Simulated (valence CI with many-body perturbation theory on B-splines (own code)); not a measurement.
# Forbidden lines of Ts CIII

Method: valence CI with perturbative core correlation (CI+MBPT): five valence electrons over a frozen Dirac-Fock core [Ne], radial functions for each j: 11 s, 11 p, 10 d, 8 f, 5 g, 2 h, with the one-electron correlation potential Σ1 (screened to all orders), the two-electron term Σ2, the three-electron term Σ3, Breit, model QED; selected single and double excitations, second order for the rest, scaled by the run's own slope (own B-spline code, finite nucleus).

No measured spectrum was set against this ion. As an estimate, large intervals hold to a few tenths of a per cent, small ones and those within an open d or f shell to about a per cent. Among the levels kept, up to 4300 cm⁻¹ of a level comes from second order outside the variational space, and about a tenth of that is noise between levels of different J, which matters for small intervals. The start configuration was taken from a lighter ion of the sequence.

Lines 1 to 50 of 82 in falling wavelength, among levels below 9511.5 eV, chosen from the decays that carry over 1 % of a level's rate. Wavelengths and rates use the calculated energies. Electric multipoles are in the length gauge with retardation, E1 and E2 with the static RPA response of the core. M1 uses the relativistic operator with retardation. S is in atomic units (e²a₀⁴ for E2 and M2, e²a₀⁶ for E3), for M1 in squared Bohr magnetons. Weak lines are less certain than strong ones. Lines between different terms over intervals too small for the method are left out, as are lines whose strength nearly cancels. The highest levels of a list are the least certain.

Levels are named by their leading jj configuration (3d3/2^4 stands for four electrons in 3d with j = 3/2), which in mixed levels can hold well under half, so a name can repeat and another be missing. Letters in brackets count levels of one name in rising energy.

| λ vac (Å) | Upper | Lower | Type | A (s⁻¹) | S (a.u.) |
| --- | --- | --- | --- | --- | --- |
| 19.45 | (3s 3p1/2^2 3p3/2 3d5/2) J=9/2 | (3s 3p1/2^2 3p3/2 3d3/2) J=7/2 | M1 | 1.50e+09 | 4.10e+00 |
| 18.62 | (3s^2 3p1/2 3p3/2 3d5/2) J=9/2 | (3s^2 3p1/2 3p3/2 3d3/2) J=7/2 | M1 | 1.63e+09 | 3.89e+00 |
| 3.301 | (3s 3p1/2 3p3/2 3d3/2 3d5/2) J=11/2 | (3s 3p1/2^2 3d3/2 3d5/2) J=9/2 | M1 | 8.44e+10 | 1.35e+00 |
| 3.298 | (3s 3p1/2 3p3/2 3d3/2 3d5/2) J=5/2 [a] | (3s 3p1/2^2 3d3/2 3d5/2) J=3/2 [a] | M1 | 1.81e+11 | 1.44e+00 |
| 3.276 | (3s 3p1/2 3p3/2 3d3/2 3d5/2) J=11/2 | (3s 3p1/2^2 3d3/2 3d5/2) J=7/2 [a] | E2 | 3.45e+10 | 1.39e-04 |
| 3.260 | (3s^2 3p1/2 3p3/2 3d5/2) J=7/2 [a] | (3s^2 3p1/2^2 3d5/2) J=5/2 | M1 | 2.42e+11 | 2.48e+00 |
| 3.260 | (3s^2 3p1/2 3p3/2 3d5/2) J=7/2 [a] | (3s^2 3p1/2^2 3d5/2) J=5/2 | E2 | 6.54e+09 | 1.72e-05 |
| 3.256 | (3s^2 3p3/2^2 3d5/2) J=7/2 | (3s^2 3p1/2 3p3/2 3d5/2) J=7/2 [b] | M1 | 3.56e+10 | 3.65e-01 |
| 3.255 | (3s^2 3p3/2^2 3d5/2) J=9/2 | (3s^2 3p1/2 3p3/2 3d5/2) J=7/2 [b] | M1 | 1.21e+11 | 1.55e+00 |
| 3.255 | (3s^2 3p3/2^2 3d5/2) J=9/2 | (3s^2 3p1/2 3p3/2 3d5/2) J=7/2 [b] | E2 | 1.40e+10 | 4.58e-05 |
| 3.253 | (3s^2 3p3/2^2 3d5/2) J=1/2 | (3s^2 3p1/2 3p3/2 3d5/2) J=1/2 | M1 | 4.64e+10 | 1.18e-01 |
| 3.248 | (3s^2 3p3/2^2 3d5/2) J=9/2 | (3s^2 3p1/2 3p3/2 3d5/2) J=5/2 [b] | E2 | 2.32e+10 | 7.50e-05 |
| 3.244 | (3s^2 3p1/2 3p3/2 3d5/2) J=9/2 | (3s^2 3p1/2^2 3d5/2) J=5/2 | E2 | 4.82e+10 | 1.55e-04 |
| 3.241 | (3s^2 3p1/2 3p3/2 3d3/2) J=5/2 [a] | (3s^2 3p1/2^2 3d3/2) J=3/2 | M1 | 1.32e+11 | 9.99e-01 |
| 3.241 | (3s^2 3p1/2 3p3/2 3d3/2) J=5/2 [a] | (3s^2 3p1/2^2 3d3/2) J=3/2 | E2 | 2.47e+10 | 4.72e-05 |
| 3.238 | (3s^2 3p1/2 3p3/2 3d5/2) J=3/2 [a] | (3s^2 3p1/2^2 3d5/2) J=5/2 | M1 | 1.41e+11 | 7.09e-01 |
| 3.233 | (3s^2 3p1/2 3p3/2 3d5/2) J=5/2 [a] | (3s^2 3p1/2^2 3d5/2) J=5/2 | M1 | 1.47e+11 | 1.10e+00 |
| 3.232 | (3s^2 3p1/2 3p3/2 3d3/2) J=1/2 [a] | (3s^2 3p1/2^2 3d3/2) J=3/2 | M1 | 2.61e+11 | 6.54e-01 |
| 3.230 | (3s^2 3p1/2 3p3/2^2) J=3/2 | (3s^2 3p1/2^2 3p3/2) J=3/2 | M1 | 4.16e+11 | 2.08e+00 |
| 3.230 | (3s^2 3p1/2 3p3/2^2) J=3/2 | (3s^2 3p1/2^2 3p3/2) J=3/2 | E2 | 2.55e+10 | 3.21e-05 |
| 3.228 | (3s^2 3p3/2^2 3d5/2) J=7/2 | (3s^2 3p1/2 3p3/2 3d5/2) J=5/2 [a] | M1 | 1.98e+11 | 1.98e+00 |
| 3.228 | (3s^2 3p3/2^2 3d5/2) J=7/2 | (3s^2 3p1/2 3p3/2 3d5/2) J=5/2 [a] | E2 | 1.44e+10 | 3.61e-05 |
| 3.225 | (3s^2 3p3/2^2 3d5/2) J=5/2 [a] | (3s^2 3p1/2 3p3/2 3d5/2) J=1/2 | E2 | 2.39e+10 | 4.46e-05 |
| 3.225 | (3s^2 3p1/2 3p3/2 3d3/2) J=7/2 | (3s^2 3p1/2^2 3d3/2) J=3/2 | E2 | 5.36e+10 | 1.34e-04 |
| 3.223 | (3s^2 3p3/2^2 3d5/2) J=7/2 | (3s^2 3p1/2 3p3/2 3d5/2) J=3/2 [a] | E2 | 3.36e+10 | 8.34e-05 |
| 3.223 | (3s^2 3p3/2^2 3d5/2) J=5/2 [a] | (3s^2 3p1/2 3p3/2 3d5/2) J=3/2 [b] | M1 | 1.51e+11 | 1.13e+00 |
| 3.223 | (3s^2 3p3/2^2 3d5/2) J=5/2 [a] | (3s^2 3p1/2 3p3/2 3d5/2) J=3/2 [b] | E2 | 2.36e+10 | 4.40e-05 |
| 3.221 | (3s^2 3p3/2^3) J=3/2 | (3s^2 3p1/2 3p3/2^2) J=1/2 | M1 | 1.04e+11 | 5.14e-01 |
| 3.221 | (3s^2 3p3/2^3) J=3/2 | (3s^2 3p1/2 3p3/2^2) J=1/2 | E2 | 3.18e+10 | 3.93e-05 |
| 3.218 | (3s^2 3p3/2^2 3d5/2) J=7/2 | (3s^2 3p1/2 3p3/2 3d5/2) J=9/2 | M1 | 4.85e+10 | 4.79e-01 |
| 3.218 | (3s^2 3p3/2^2 3d5/2) J=7/2 | (3s^2 3p1/2 3p3/2 3d5/2) J=9/2 | E2 | 4.22e+10 | 1.04e-04 |
| 3.217 | (3s^2 3p1/2 3p3/2^2) J=5/2 | (3s^2 3p1/2^2 3p3/2) J=3/2 | E2 | 8.97e+10 | 1.66e-04 |
| 3.217 | (3s^2 3p1/2 3p3/2^2) J=5/2 | (3s^2 3p1/2^2 3p3/2) J=3/2 | M1 | 6.92e+10 | 5.12e-01 |
| 3.216 | (3s^2 3p3/2^2 3d5/2) J=9/2 | (3s^2 3p1/2 3p3/2 3d5/2) J=9/2 | M1 | 1.71e+11 | 2.11e+00 |
| 3.216 | (3s^2 3p3/2^2 3d5/2) J=9/2 | (3s^2 3p1/2 3p3/2 3d5/2) J=9/2 | E2 | 4.71e+10 | 1.45e-04 |
| 3.213 | (3s^2 3p1/2 3p3/2 3d5/2) J=5/2 [b] | (3s^2 3p1/2^2 3d5/2) J=5/2 | M1 | 1.29e+11 | 9.52e-01 |
| 3.209 | (3s^2 3p3/2^2 3d5/2) J=1/2 | (3s^2 3p1/2 3p3/2 3d5/2) J=5/2 [a] | E2 | 1.05e+11 | 6.37e-05 |
| 3.204 | (3s^2 3p3/2^2 3d5/2) J=1/2 | (3s^2 3p1/2 3p3/2 3d5/2) J=3/2 [a] | M1 | 3.73e+11 | 9.09e-01 |
| 3.202 | (3s^2 3p3/2^2 3d5/2) J=7/2 | (3s^2 3p1/2 3p3/2 3d5/2) J=7/2 [a] | M1 | 1.33e+11 | 1.30e+00 |
| 3.202 | (3s^2 3p3/2^2 3d5/2) J=7/2 | (3s^2 3p1/2 3p3/2 3d5/2) J=7/2 [a] | E2 | 1.65e+10 | 3.98e-05 |
| 3.201 | (3s^2 3p3/2^2 3d5/2) J=9/2 | (3s^2 3p1/2 3p3/2 3d5/2) J=7/2 [a] | M1 | 1.28e+11 | 1.55e+00 |
| 3.201 | (3s^2 3p3/2^2 3d5/2) J=9/2 | (3s^2 3p1/2 3p3/2 3d5/2) J=7/2 [a] | E2 | 3.93e+10 | 1.18e-04 |
| 3.196 | (3s^2 3p3/2^3) J=3/2 | (3s^2 3p1/2 3p3/2^2) J=5/2 | E2 | 1.37e+11 | 1.63e-04 |
| 3.196 | (3s^2 3p3/2^3) J=3/2 | (3s^2 3p1/2 3p3/2^2) J=5/2 | M1 | 1.06e+11 | 5.15e-01 |
| 3.192 | (3s^2 3p1/2 3p3/2^2) J=1/2 | (3s^2 3p1/2^2 3p3/2) J=3/2 | M1 | 2.13e+11 | 5.13e-01 |
| 3.192 | (3s^2 3p1/2 3p3/2^2) J=1/2 | (3s^2 3p1/2^2 3p3/2) J=3/2 | E2 | 6.57e+10 | 3.89e-05 |
| 3.191 | (3s^2 3p1/2 3p3/2 3d5/2) J=3/2 [b] | (3s^2 3p1/2^2 3d5/2) J=5/2 | M1 | 1.37e+11 | 6.62e-01 |
| 3.189 | (3s^2 3p3/2^2 3d5/2) J=3/2 | (3s^2 3p1/2 3p3/2 3d5/2) J=5/2 [b] | M1 | 1.82e+11 | 8.75e-01 |
| 3.183 | (3s^2 3p3/2^3) J=3/2 | (3s^2 3p1/2 3p3/2^2) J=3/2 | M1 | 4.25e+11 | 2.03e+00 |
| 3.183 | (3s^2 3p3/2^3) J=3/2 | (3s^2 3p1/2 3p3/2^2) J=3/2 | E2 | 2.62e+10 | 3.05e-05 |

The calculation behind this took 3.9 min of wall time on one thread of Intel Xeon Platinum 8259CL (Skylake/Cascade Lake). The host was shared, so the time is rough.
